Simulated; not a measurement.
Bk4+, configuration [Xe] 4f14 5d10 5f7 6s1 6p6 6f1 (not the ground configuration).

All-electron calculation, scalar-relativistic Kohn-Sham, LDA (Slater exchange, Perdew-Wang correlation), spin-polarised, spherical densities, finite nucleus; open shells are filled with parallel spins first (spin-orbit coupling, left out, can overturn this in heavy ions); Fermi nuclear charge, rms radius 5.82 fm (estimated from 0.836 A^(1/3) + 0.57 fm). Program: a radial shooting solver on a logarithmic mesh with Libxc functionals.

Energy parts (eV):
total: -871493.73
kinetic: 1047701.07
electron-nucleus: -2222584.17
Hartree: 317067.77
exchange-correlation: -13678.39

Orbitals (lengths in bohr, moments of r in powers of bohr):
| orbital | occ. | eigenvalue (eV) | <1/r> | <r^4> |
|---|---|---|---|---|
| 1s up | 1 | -132018.2 | 135.1 | 1.474e-07 |
| 1s down | 1 | -132018.1 | 135.1 | 1.474e-07 |
| 2s up | 1 | -25245.80 | 31.90 | 0.00001964 |
| 2s down | 1 | -25245.68 | 31.90 | 0.00001964 |
| 2p up | 3 | -20591.92 | 25.85 | 0.00001888 |
| 2p down | 3 | -20591.81 | 25.85 | 0.00001888 |
| 3s up | 1 | -6523.170 | 11.70 | 0.0006908 |
| 3s down | 1 | -6522.146 | 11.70 | 0.0006907 |
| 3p up | 3 | -5247.029 | 10.02 | 0.0008579 |
| 3p down | 3 | -5245.965 | 10.02 | 0.0008578 |
| 3d up | 5 | -4224.478 | 9.235 | 0.0006670 |
| 3d down | 5 | -4223.604 | 9.236 | 0.0006668 |
| 4s up | 1 | -1752.416 | 5.128 | 0.01359 |
| 4s down | 1 | -1751.622 | 5.127 | 0.01358 |
| 4p up | 3 | -1336.189 | 4.446 | 0.01938 |
| 4p down | 3 | -1335.437 | 4.446 | 0.01936 |
| 4d up | 5 | -947.4827 | 4.015 | 0.02395 |
| 4d down | 5 | -946.6557 | 4.015 | 0.02390 |
| 4f up | 7 | -546.7844 | 3.677 | 0.02531 |
| 4f down | 7 | -545.6713 | 3.678 | 0.02519 |
| 5s up | 1 | -441.8404 | 2.357 | 0.2277 |
| 5s down | 1 | -438.5531 | 2.366 | 0.2253 |
| 5p up | 3 | -309.3964 | 2.017 | 0.3800 |
| 5p down | 3 | -305.3289 | 2.026 | 0.3754 |
| 5d up | 5 | -178.2217 | 1.693 | 0.7282 |
| 5d down | 5 | -173.4635 | 1.702 | 0.7219 |
| 5f up | 7 | -57.5930 | 1.204 | 3.377 |
| 5f down | 0 | -52.6493 | 1.194 | 3.740 |
| 6s up | 1 | -106.9109 | 1.041 | 4.617 |
| 6s down | 0 | -102.2150 | 1.029 | 4.838 |
| 6p up | 3 | -72.5166 | 0.8469 | 9.860 |
| 6p down | 3 | -68.8845 | 0.8286 | 10.60 |
| 6f up | 1 | -18.9854 | 0.3501 | 299.3 |
| 6f down | 0 | -17.7472 | 0.3418 | 345.5 |

The highest occupied level is 6f up at -18.985 eV. The configuration is held as typed, so some empty levels lie below it. The density falls to 0.001 e/bohr^3 at r = 4.35 bohr. The electron density at the nucleus is 1.049e+07 e/bohr^3 (large components only).

Run on one thread of a shared host, so times are rough (Arm Neoverse V2): 0.31 s of CPU time, 0.31 s wall, 15 iterations on 2228 mesh points.
